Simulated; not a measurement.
At II, configuration [Hg] 6p4.

All-electron calculation, Dirac Kohn-Sham, PBE, spin-unpolarised, spherical densities, point nucleus; open shells are shared between the two j in proportion to 2j + 1; speed of light set to 411.108 atomic units (3 times the physical value, a model run). Program: a radial shooting solver on a logarithmic mesh with Libxc functionals.

Energy parts (hartree):
part                       energy
total                 -21422.4260
kinetic                21728.2061
electron-nucleus      -51185.3584
Hartree                 8421.2788
exchange-correlation    -386.5525

Orbitals (lengths in bohr, moments of r in powers of bohr; r(max) is where P^2 peaks):
orbital     occ.  eigenvalue (hartree)       <r^4>   <1/r>   r(max)  small-component weight
1s1/2          2             -3164.997   4.334e-07   86.30  0.01156                1.07e-02
2s1/2          2             -541.7319  0.00006801   20.48  0.06311                2.39e-03
2p1/2          2             -522.3433  0.00004213   20.52  0.04863                2.40e-03
2p3/2          4             -514.0333  0.00004422   20.08  0.04943                2.37e-03
3s1/2          2             -131.7716    0.002268   7.953   0.1721                8.15e-04
3p1/2          2             -122.5159    0.001983   7.908   0.1614                8.10e-04
3p3/2          4             -120.6721    0.002055   7.792   0.1630                8.01e-04
3d3/2          4             -103.6053    0.001339   7.729   0.1274                7.91e-04
3d5/2          6             -103.1131    0.001355   7.694   0.1279                7.88e-04
4s1/2          2             -30.77593     0.04730   3.521   0.3803                2.80e-04
4p1/2          2             -26.65269     0.04978   3.436   0.3780                2.70e-04
4p3/2          4             -26.19900     0.05147   3.395   0.3812                2.67e-04
4d3/2          4             -18.65520     0.05712   3.226   0.3708                2.45e-04
4d5/2          6             -18.54701     0.05776   3.214   0.3718                2.44e-04
4f5/2          6              -8.29432     0.07351   2.926   0.3236                2.07e-04
4f7/2          8              -8.26623     0.07395   2.921   0.3241                2.07e-04
5s1/2          2              -5.89911       1.023   1.543   0.8123                7.88e-05
5p1/2          2              -4.44296       1.340   1.442   0.8477                7.00e-05
5p3/2          4              -4.35082       1.390   1.426   0.8550                6.89e-05
5d3/2          4              -1.95423       3.097   1.186   0.9583                4.93e-05
5d5/2          6              -1.93809       3.141   1.181   0.9612                4.90e-05
6s1/2          2              -0.86409       38.57  0.5968    1.897                1.41e-05
6p1/2    1.33333              -0.53834       78.21  0.5033    2.170                9.97e-06
6p3/2    2.66667              -0.52784       81.72  0.4973    2.193                9.75e-06

The highest occupied level is 6p3/2 at -14.363 eV. The density falls to 0.001 e/bohr^3 at r = 4.40 bohr.

The run behind this took 0.18 s of wall time on one thread (processor not recorded).
